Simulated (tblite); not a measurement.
Calculated harmonic vibrations of the isolated species, GFN2-xTB (tblite), most abundant isotopes, no scaling. The method is semi-empirical: single wavenumbers can be off by several per cent or more. Modes of hydrogen on silicon can be 10 to 20 % off. One conformer each. Thermal functions are those of the rigid rotor and harmonic oscillator, without mixing of conformers.

Question: Order these by their ideal-gas entropy at 298.15 K and 1 bar, highest first (J/(mol K)).
A. `c1(F)cc(C(=O)Cl)c(C=C)cc1`
B. `CN[Si@H](C[SiH2]O)[SiH2]N`
C. `CC(=O)C1=CC=CP=C1C`
D. `CC(C)C(N)C(C)C`
E. `C[C@@H]1C=C1OC=O`

Answer: B (491.6), A (435.4), C (429.6), D (414.0), E (359.1).

```tsv
SMILES	atoms	mass (u)	symmetry number	modes under 300 cm⁻¹	ZPE (kJ/mol)	S translation (J/(mol K))	S rotation	S vibration	S	Cp
CN[Si@H](C[SiH2]O)[SiH2]N	22	166.04	1	11	424.0	172.6	128.0	191.0	491.6	222.6
C=Cc1ccc(F)cc1C(=O)Cl	18	184.01	1	7	318.1	173.9	130.1	131.4	435.4	178.6
CC(=O)c1cccpc1C	19	152.04	1	7	380.8	171.5	125.2	132.8	429.6	167.8
CC(C)C(N)C(C)C	25	115.14	1	9	607.3	168.0	120.0	126.0	414.0	176.7
C[C@@H]1C=C1OC=O	13	98.04	1	5	254.2	166.0	114.5	78.6	359.1	115.5
```

Entropies and Cp are for 298.15 K and 1 bar.

Timing: 3 of the runs behind this (GFN2-xTB harmonic vibrations; inputs of 13 to 22 atoms) needed 0.33 to 1.2 s of wall time each, on one thread of Arm Neoverse V1 or Arm Neoverse V2. The hosts were shared with other jobs, which can slow a run.
